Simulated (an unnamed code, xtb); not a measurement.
**Ranking isomers of CH3BFS**

7 gas-phase structures of CH3BFS, found in a search over its isomers (lower ones may exist). Each was relaxed with GFN2-xTB; where two conformers were screened, the lower at r2SCAN-D4/def2-SVP is listed:

A. `[CH2]SBF`, a doublet
B. `FBC[S]`, a doublet
C. a doublet given by its coordinates
D. `[CH2]B(F)S`, a doublet
E. `FCB[S]`, a doublet
F. `FB[CH]S`, a doublet
G. `CB(F)[S]`, a doublet

C (Å):

```json
{"atom": "C", "x (Å)": "0.3254", "y (Å)": "-0.2483", "z (Å)": "-0.3918"}
{"atom": "B", "x (Å)": "1.1133", "y (Å)": "1.0373", "z (Å)": "-0.8644"}
{"atom": "F", "x (Å)": "2.4201", "y (Å)": "1.0776", "z (Å)": "-0.6823"}
{"atom": "S", "x (Å)": "0.0122", "y (Å)": "0.6009", "z (Å)": "1.1622"}
{"atom": "H", "x (Å)": "-0.6180", "y (Å)": "-0.4756", "z (Å)": "-0.8780"}
{"atom": "H", "x (Å)": "0.9013", "y (Å)": "-1.1506", "z (Å)": "-0.2039"}
{"atom": "H", "x (Å)": "0.5976", "y (Å)": "1.9616", "z (Å)": "-1.3648"}
```

Close contacts (Å): C1–B2 1.58, C1–S4 1.80, B2–F3 1.32, B2–S4 2.35, C1–H5 1.09, C1–H6 1.09, B2–H7 1.17.

Problem. Estimate their order in r2SCAN-D4/def2-SVP energy at these geometries, lowest first.

Solution. Calculated order at r2SCAN-D4/def2-SVP: G (0.0), D (39.7), A (104.5), F (111.7), C (136.9), B (144.4), E (221.9) kJ/mol.

Energies above the lowest of each column, in kJ/mol; the last columns are at B3LYP/6-31G* geometries and were run for some of them only (a dash: not run or not comparable):

```json
{"structure": "G", "GFN2-xTB": "0.0", "HF/STO-3G": "0.0", "r2SCAN-D4/def2-SVP": "0.0", "B3LYP/6-31G*": "0.0", "CCSD(T)/def2-SVP + ΔMP2/def2-TZVPP": "0.0"}
{"structure": "D", "GFN2-xTB": "80.5", "HF/STO-3G": "112.3", "r2SCAN-D4/def2-SVP": "39.7", "B3LYP/6-31G*": "58.4", "CCSD(T)/def2-SVP + ΔMP2/def2-TZVPP": "46.2"}
{"structure": "A", "GFN2-xTB": "83.2", "HF/STO-3G": "144.6", "r2SCAN-D4/def2-SVP": "104.5", "B3LYP/6-31G*": "109.9", "CCSD(T)/def2-SVP + ΔMP2/def2-TZVPP": "102.6"}
{"structure": "F", "GFN2-xTB": "77.3", "HF/STO-3G": "191.5", "r2SCAN-D4/def2-SVP": "111.7", "B3LYP/6-31G*": "–", "CCSD(T)/def2-SVP + ΔMP2/def2-TZVPP": "–"}
{"structure": "C", "GFN2-xTB": "55.4", "HF/STO-3G": "137.8", "r2SCAN-D4/def2-SVP": "136.9", "B3LYP/6-31G*": "–", "CCSD(T)/def2-SVP + ΔMP2/def2-TZVPP": "–"}
{"structure": "B", "GFN2-xTB": "68.1", "HF/STO-3G": "130.7", "r2SCAN-D4/def2-SVP": "144.4", "B3LYP/6-31G*": "–", "CCSD(T)/def2-SVP + ΔMP2/def2-TZVPP": "–"}
{"structure": "E", "GFN2-xTB": "125.4", "HF/STO-3G": "203.9", "r2SCAN-D4/def2-SVP": "221.9", "B3LYP/6-31G*": "–", "CCSD(T)/def2-SVP + ΔMP2/def2-TZVPP": "–"}
```

Every level run on G puts it lowest or level with the lowest. Flexible structures stand in one conformer each, not always the lowest. Frequencies (B3LYP/6-31G*) were run for A, D, G alone. The ΔMP2 step shifts differences by up to 21.3 kJ/mol, which makes them less sure. Open shells are spin-unrestricted. ΔMP2 is the change of the MP2 energy from the smaller to the larger basis.

Over these structures GFN2-xTB departs from r2SCAN-D4/def2-SVP by 39.7 kJ/mol on average once a common shift is removed. The r2SCAN-D4/def2-SVP energy: about 5.1 s on a shared host (unnamed code, xtb 6.7.1 (Pople sets with spherical d functions)).

Hardware for the timed runs behind this: one thread of Intel Xeon at 2.5 GHz (Skylake/Cascade Lake). The machines were shared, and the unnamed code was a development build.
